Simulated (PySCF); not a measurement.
Several orderings of computed values.

Species are written as SMILES; each is one conformer at its optimised geometry, gas phase, non-relativistic unless stated; the electronic structure was computed with PySCF and density fitting.

The conformers computed, where there is a choice (atom-mapped SMILES and torsion angles):
- `[CH3:1][CH:2]([CH3:3])[O:4][SiH2:5]/[CH:6]=[CH:7]/[C:8]#[N:9]`: C1–C2–O4–Si5 -160°, C2–O4–Si5–C6 178°, O4–Si5–C6–C7 1°
- `[CH2:1]=[C:2]([CH3:3])[CH2:4][C@H:5]([C:6]#[N:7])[O:8][SiH3:9]`: C1–C2–C4–C5 89°, C2–C4–C5–C6 -168°, C4–C5–O8–Si9 -168°
- `[SiH3:1][CH2:2][CH2:3][CH2:4][c:5]1[n:6][cH:7][cH:8][o:9]1`: Si1–C2–C3–C4 -179°, C2–C3–C4–C5 65°, C3–C4–C5–N6 -99°
- `[CH3:1][SiH2:2][CH2:3]/[CH:4]=[CH:5]/[O:6][CH2:7][C:8]#[N:9]`: C1–Si2–C3–C4 63°, Si2–C3–C4–C5 -105°, C4–C5–O6–C7 1°, C5–O6–C7–C8 179°
- `[CH3:1][c:2]1[n:3][n:4][s:5][c:6]1[CH:7]1[CH2:8][CH2:9]1`: S5–C6–C7–C8 35°
- `[CH3:1][CH2:2][C@H:3]([F:4])[c:5]1[cH:6][c+:7]1[CH3:8]`: C1–C2–C3–F4 -171°, C2–C3–C5–C6 -58°
- `[CH2:1]=[CH:2][c:3]1[cH:4][cH:5][c:6]([F:7])[cH:8][c:9]1[C:10](=[O:11])[F:12]`: C1–C2–C3–C4 39°, C8–C9–C10–O11 19°
- `[CH2:1]=[CH:2][c:3]1[n:4][n:5][s:6][c:7]1[CH2:8][CH3:9]`: C1–C2–C3–N4 -1°, S6–C7–C8–C9 -93°
- `[H]/[N:9]=[CH:8]/[CH2:7][CH2:6][O:5][SiH2:4][C:3]#[C:2][CH3:1]`: C3–Si4–O5–C6 59°, Si4–O5–C6–C7 -171°, O5–C6–C7–C8 67°, C6–C7–C8–N9 128°

The conformers of `CO[SiH]1O[C@@H](C)[C@H](C)O1` and `C=CP1CC[SiH]([SiH3])CC1` aren't listed.

Question: Rank by HOMO energy, highest first (PBE0/pcSseg-1 at GFN2-xTB geometries).
A. `CO[SiH]1O[C@@H](C)[C@H](C)O1`
B. `[SiH3]CCCc1ncco1`
C. `C(=C\C#N)/[SiH2]OC(C)C`
D. `O(CC#N)/C=C/C[SiH2]C`
E. `O([C@@H](C#N)CC(C)=C)[SiH3]`

Answer: D (-6.81 eV), B (-7.02 eV), E (-7.51 eV), A (-7.82 eV), C (-8.19 eV).

Question: Rank by smallest rotational constant, highest first (GFN2-xTB).
A. `C(=C\[SiH2]OC(C)C)/C#N`
B. `Cc1nnsc1C1CC1`
C. `C=C(C)C[C@H](C#N)O[SiH3]`
D. `C[SiH2]C/C=C/OCC#N`

Answer: B (0.876 GHz), C (0.685 GHz), A (0.513 GHz), D (0.445 GHz).

Question: Rank by HOMO–LUMO gap, lowest first (PBE0/pcSseg-1 at GFN2-xTB geometries).
A. `CC[C@H](F)c1c[c+]1C`
B. `C=CC1=C(CC)SN=N1`
C. `C=Cc1ccc(F)cc1C(=O)F`
D. `CC(C)O[SiH2]/C=C/C#N`
E. `O([SiH3])[C@H](CC(=C)C)C#N`
F. `C(#CC)[SiH2]OCC/C=N/[H]`
G. `C(=C)P1CC[SiH](CC1)[SiH3]`

Answer: C (5.05 eV), B (5.51 eV), G (6.28 eV), D (6.44 eV), F (6.94 eV), A (7.05 eV), E (7.21 eV).

Question: Rank by dipole moment, lowest first (PBE0/pcSseg-1 at GFN2-xTB geometries).
A. `CC(C)O[SiH2]/C=C/C#N`
B. `C=CC1=C(C(=O)F)C=C(F)C=C1`
C. `c1nc(CCC[SiH3])oc1`
D. `[H]/N=C/CCO[SiH2]C#CC`
E. `Cc1nnsc1C1CC1`

Answer: C (1.30 D), D (2.55 D), B (3.76 D), E (4.67 D), A (5.42 D).

Question: By how much do the two ends of that ranking differ?

Answer: By 4.12 D, between `CC(C)O[SiH2]/C=C/C#N` and `[SiH3]CCCc1ncco1`.

Time and hardware: 11 timed runs behind this (PBE0/pcSseg-1 NMR shielding; inputs of 17 to 24 atoms) needed 23 s to 3.4 min of wall time each (median 47 s), on one thread of various AMD EPYC, Arm Neoverse and Intel Xeon processors (where recorded). Some hosts were shared with other jobs, which can slow a run.
